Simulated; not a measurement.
The numbers below are computed, except where a source is named.
Question: Excited configurations of Rf2+: one electron is placed in a higher orbital outside [Rn] 5f14 7s1. The ground configuration is [Rn] 5f14 7s2. Code: a radial shooting solver on a logarithmic mesh with Libxc functionals. Model: scalar-relativistic Kohn-Sham, BLYP, spin-polarised, spherical densities, point nucleus; open shells are filled with parallel spins first (spin-orbit coupling, left out, can overturn this in heavy ions). Excitation = E - E(ground); binding = E(ion) - E, where the ion is the core of charge +3; n* = 3/sqrt(2 binding) in atomic units, and the quantum defect is n - n*.

outer orbital  excitation (eV)  binding (eV)     n*  quantum defect  eigenvalue (eV)  <r> (bohr)
6d                       1.851        22.212  2.348           3.652          -17.508       2.291
7p                       7.272        16.791  2.701           4.299          -13.970       3.640
7d                      14.162         9.901  3.517           3.483           -8.158       5.421
7f                      18.445         5.618  4.669           2.331           -4.619       9.257

Estimate the row for 6f.

Answer: excitation (eV) 15.667; binding (eV) 8.396; n* 3.819; quantum defect 2.181; eigenvalue (eV) -6.468; <r> (bohr) 5.191. The Delta-SCF ionisation energy is 24.063 eV (NIST Atomic Spectra Database: 23.84 eV, theoretical). Self-interaction in the functional shifts the binding energies and quantum defects, so they are the method's values and not measured ones.

Cost: 7 timed runs behind this took 0.42 to 0.65 s of wall time each (median 0.45 s), on one thread (processor not recorded).
